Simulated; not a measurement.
Reactions of C2H8B2, SMILES `BCBC`.

Computed with an electronic-structure code on PBE0-D4/def2-TZVP structures; ΔE is electronic, products minus reactants. CCSD(T)/CBS is the MP2 limit (def2-TZVPP, def2-QZVPP) plus CCSD(T) − MP2 in def2-TZVPP, frozen cores. This one scheme is used for every species. Functionals use def2-TZVPP. Triplets are unrestricted, without spin–orbit coupling. Each species was taken in one conformer, which may not be the lowest.

```json
{"reaction": "`BCBC` → `BC(B)C`", "CCSD(T)/CBS(def2) (eV)": "0.62"}
{"reaction": "`BCBC` + `CC` → `BCBCC` + CH₄", "CCSD(T)/CBS(def2) (eV)": "0.00"}
{"reaction": "`BCBC` → `BCB` + `[CH2]` (triplet)", "CCSD(T)/CBS(def2) (eV)": "5.05"}
{"reaction": "`BCBC` + H–F → `BCBF` + CH₄", "CCSD(T)/CBS(def2) (eV)": "?"}
{"reaction": "`BCBC` + `O[Si](O)(Cl)[SiH](F)Cl` → `BCB(C)O` + `O[Si@H](Cl)[Si@H](F)Cl`", "CCSD(T)/CBS(def2) (eV)": "?"}
{"reaction": "`BCBC` + `F[Si@H]1O[C@@H]1Cl` → `BCBCl` + `C[C@H]1O[Si@H]1F`", "CCSD(T)/CBS(def2) (eV)": "-1.26"}
{"reaction": "`BCBC` + `C[SiH2]N` → `BCN[SiH2]C` + `BC`", "CCSD(T)/CBS(def2) (eV)": "1.12"}
{"reaction": "`BCBC` + `F[SiH2]O[SiH2][SiH3]` → `CBO[SiH2][SiH3]` + `BC[SiH2]F`", "CCSD(T)/CBS(def2) (eV)": "-0.09"}
{"reaction": "`BCBC` + `CC1(C)CC1` → `BC1(C)CC1` + `CBCC`", "CCSD(T)/CBS(def2) (eV)": "0.13"}
{"reaction": "`BCBC` + `NB(O)F` → `BB(N)O` + `CBCF`", "CCSD(T)/CBS(def2) (eV)": "?"}
```

Question: Fill in the missing values. (An estimate is asked.)

Answer: Computed: `BCBC` + H–F → `BCBF` + CH₄: -1.49 eV; `BCBC` + `O[Si](O)(Cl)[SiH](F)Cl` → `BCB(C)O` + `O[Si@H](Cl)[Si@H](F)Cl`: -0.28 eV; `BCBC` + `NB(O)F` → `BB(N)O` + `CBCF`: +2.92 eV.

Largest T1 diagnostic: 0.013, for `F[Si@H]1O[C@@H]1Cl`.

Wall times of runs on species here (2 to 15 atoms): PBE0-D4/def2-TZVPP single point (27 runs), 0.15 to 5.5 s each on 2 to 4 threads, plus one NVIDIA H100 GPU for one of the runs; PBE0-D4/def2-TZVP vibrational analysis (20 runs), 1.2 s to 4.1 min each on 2 to 4 threads. They ran on various AMD EPYC, Arm Neoverse and Intel Xeon processors (where recorded). Some hosts and some GPUs were shared with other jobs. The program was a development build.
